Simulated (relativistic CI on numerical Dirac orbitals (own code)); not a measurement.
## Cf⁸⁹⁺: sensitivity of the levels to the model

Base calculation: Dirac-Coulomb-Breit CI, separate exchange-only KLI orbitals for each configuration, model QED, unscaled Slater integrals.

Configurations in the expansion (outside the closed core 1s2): 2s²2p⁵, 2s2p⁶, 2s²2p⁴3s, 2s²2p⁴3p, 2s²2p⁴3d, 2p⁶3s, 2p⁶3p, 2p⁶3d, 2s2p⁵3s, 2s2p⁵3p, 2s2p⁵3d, 2s²2p⁴4s, 2s²2p⁴4p, 2s²2p⁴4d, 2s²2p⁴4f, 2s²2p³3s², 2s²2p³3s3p, 2s²2p⁴5s, 2s²2p³3s3d, 2s²2p⁴5p, 2s²2p³3p², 2s²2p⁴5d, 2s²2p⁴5f, 2s²2p⁴5g, 2s²2p³3p3d, 2s2p⁵4s, 2s2p⁴3s², 2s²2p³3d², 2s2p⁵4p, 2s2p⁵4d, 2s2p⁵4f, 2s2p⁴3s3p, 2s2p⁴3s3d, 2s2p⁴3p², 2s2p⁴3p3d, 2s2p⁵5s. Levels of other configurations are missing.

The lowest level and the first level of each name with at least 55 % of one term (blank where a level has no safe partner in the second run):

| Level | Base (eV) | Shift (eV) |
| --- | --- | --- |
| 2s²2p⁵ ²P°3/2 | 0.0 | 0.0 |
| 2s²2p⁵ ²P°1/2 | 5380.1 | -1.3 |
| 2s2p⁶ ²S1/2 | 6145.4 | -0.2 |
| 2s²2p⁴3s ⁴P5/2 | 14684.3 | -0.6 |
| 2s²2p⁴3s ²P3/2 | 14701.2 | -0.6 |
| 2s²2p⁴3s ²S1/2 | 14785.9 | +0.9 |
| 2s²2p⁴3p ²P°1/2 | 14999.2 | +0.7 |
| 2s²2p⁴3p ⁴D°7/2 | 16440.6 | -1.2 |
| 2s²2p⁴3d ²D3/2 | 16747.8 | +0.4 |
| 2s²2p⁴3d ⁴F9/2 | 16971.5 | -1.7 |
| 2s²2p⁴3d ²P1/2 | 16993.3 | -1.9 |
| 2s²2p⁴3s ⁴P3/2 | 20096.4 | -0.8 |
| 2s²2p⁴3s ²P1/2 | 20110.7 | -1.1 |
| 2s²2p⁴3s ²D5/2 | 20112.9 | -1.2 |

At this charge energies of transitions that change n are usually good to better than 1 %, and those within a shell (Δn = 0) to a few per cent.

(1) One thing was changed in a second run, which moved the levels as shown. Which?
A. Breit term removed
B. QED terms removed
C. only the first 3 configurations
D. configuration mixing switched off
E. valence Slater integrals scaled by 0.9

## Answers

(1) D. Configuration mixing switched off. Without mixing, levels that were pushed by configurations of the same parity and J return to their single-configuration places.

LS names give the leading component of a level, which can be under half, so a name can repeat, a term be missing and a line seem to break the LS rules.

Run times: two timed runs behind this needed 2.4 s of wall time each, on one thread (processor not recorded).
